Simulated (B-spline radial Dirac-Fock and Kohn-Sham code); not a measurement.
**Magnetic form factor of the 4d shell of Ac⁴⁴⁺**

System: the Ac⁴⁴⁺ ion, configuration 1s2 2s2 2p6 3s2 3p6 3d10 4s2 4p6 4d9.

Input of the calculation (task.json; shells as n, l, electrons):

```json
{"items": [{
  "Z": 89,
  "q": 44,
  "cfg": [[1, 0, 2], [2, 0, 2], [2, 1, 6], [3, 0, 2], [3, 1, 6], [3, 2, 10], [4, 0, 2], [4, 1, 6], [4, 2, 9]],
  "A": 227,
  "rrms": 5.6697,
  "do": ["scatter"],
  "s": [0.0, 0.05, 0.1, 0.15, 0.2, 0.25, 0.3, 0.35, 0.4, 0.45, 0.5, 0.6, 0.7, 0.8, 0.9, 1.0, 1.1, 1.2, 1.4, 1.6, 1.8, 2.0, 2.5, 3.0, 3.5, 4.0, 5.0, 6.0],
  "pz": [0, 0.1, 0.14, 0.2, 0.27, 0.38, 0.53, 0.74, 1.0, 1.5, 2.0, 2.8, 4.0, 5.5, 7.7, 11.0, 15.0, 21.0, 30.0, 41.0, 58.0],
  "hv_scatter": [1000, 2000, 8047.8, 10000, 20000, 30000, 50000, 500000]
}]}
```

Command: `python xray_run.py task.json out`

Model: configuration-average Dirac-Fock orbitals. Program: a B-spline atomic structure program. ⟨j_K⟩ is the integral of the 4d radial density with the spherical Bessel function j_K(4πsr), s = sin θ/λ.

```
s (Å⁻¹)    ⟨j0⟩    ⟨j2⟩    ⟨j4⟩
      0  1.0000  0.0000  0.0000
   0.05  0.9977  0.0009  0.0000
    0.1  0.9907  0.0037  0.0000
   0.15  0.9791  0.0083  0.0000
    0.2  0.9632  0.0146  0.0001
   0.25  0.9430  0.0226  0.0002
    0.3  0.9188  0.0320  0.0004
   0.35  0.8910  0.0427  0.0007
    0.4  0.8597  0.0545  0.0012
   0.45  0.8255  0.0673  0.0018
    0.5  0.7886  0.0808  0.0027
    0.6  0.7087  0.1091  0.0053
    0.7  0.6233  0.1376  0.0092
    0.8  0.5357  0.1647  0.0147
    0.9  0.4491  0.1888  0.0217
      1  0.3664  0.2086  0.0302
    1.1  0.2897  0.2234  0.0400
    1.2  0.2209  0.2326  0.0509
    1.4  0.1109  0.2339  0.0742
    1.6  0.0392  0.2150  0.0965
```

Radial moments of the shell: ⟨r²⟩ = 0.1270, ⟨r⁴⟩ = 0.02364, ⟨r⁶⟩ = 0.005818 in powers of bohr.
